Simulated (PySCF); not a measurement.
[Ag(dadH)(H2O)2]2+, C2H8AgN2O2 (charge +2 and doublet state).
Cartesian coordinates in Å at the PBE0-D3(BJ)/def2-SVP level; atoms count from 1:
```
atom  x, y, z in Å
Ag1   -0.457   -0.409    0.002
N2     1.692   -0.248   -0.002
C3     2.158    0.935   -0.004
C4     1.164    2.046   -0.007
N5    -0.066    1.716   -0.003
H6     2.351   -1.034    0.000
H7     3.238    1.150   -0.004
H8     1.497    3.094   -0.015
H9    -0.763    2.469   -0.006
O10   -2.638   -0.362   -0.020
H11   -3.199   -0.222   -0.799
H12   -3.208   -0.299    0.762
O13   -0.428   -2.594    0.017
H14   -0.743   -3.121   -0.735
H15   -0.599   -3.121    0.814
```

The calculation used PySCF 2.14.0, PBE0-D3(BJ)/def2-SVP geometry optimisation, gas phase, def2 core potentials past Kr.

(1) Which atoms are bound to Ag1, and at what distances?

(2) List the angles at Ag1.

(3) Describe the arrangement about Ag1 in numbers.

(4) What are the other bond lengths?

(5) Give some angles away from the centre.

(6) What are the rotational constants (commonest isotopes, rigid rotor)?

Answers

(1) 4 atoms: N2 2.155 Å, N5 2.160 Å, O10 2.182 Å, O13 2.186 Å. The nearest atom not counted as bound is H14, at 2.83 Å (others tie with it).

(2) 
```
      angle  degrees  distance of the outer atoms (Å)
 N2–Ag1–O10    174.4                             4.33
 N5–Ag1–O13    168.8                             4.33
 N5–Ag1–O10     99.2                             3.31
 N2–Ag1–O13     93.5                             3.16
O10–Ag1–O13     92.0                             3.14
  N2–Ag1–N5     75.3                             2.64
```

(3) Angles from 75.3° to 174.4°; τ4 = (360° − α − β)/141° = 0.12 with α and β the two widest (0 for a square, 1 for a tetrahedron).

(4) N2–C3, C4–N5 1.273 Å; N2–H6, N5–H9 1.026 Å; C3–C4 1.491 Å; C3–H7, C4–H8 1.101 Å; O10–H11 and 3 like bonds 0.970 Å.

(5) Ag1–N2–C3 115.8°, N2–C3–C4 116.6°.

(6) A = 2929, B = 1341, C = 927.9 MHz: an asymmetric top.

Point group: near C2v, missed by 0.21 Å at most; the miss may be what the optimiser left on a soft mode. Charge +2, doublet. ⟨S²⟩ = 0.754 (exact for a doublet: 0.75). The ion is multiply charged and computed without counter-ions or solvent. Stationary, but not proved a minimum.

Time: 2.3 min wall. Hardware: one thread of an Arm Neoverse V2 (shared host). This is the geometry optimisation.

Caution for open-shell metal species: one SCF solution and one stationary point were followed, and a lower state or a bent or distorted shape isn't ruled out.
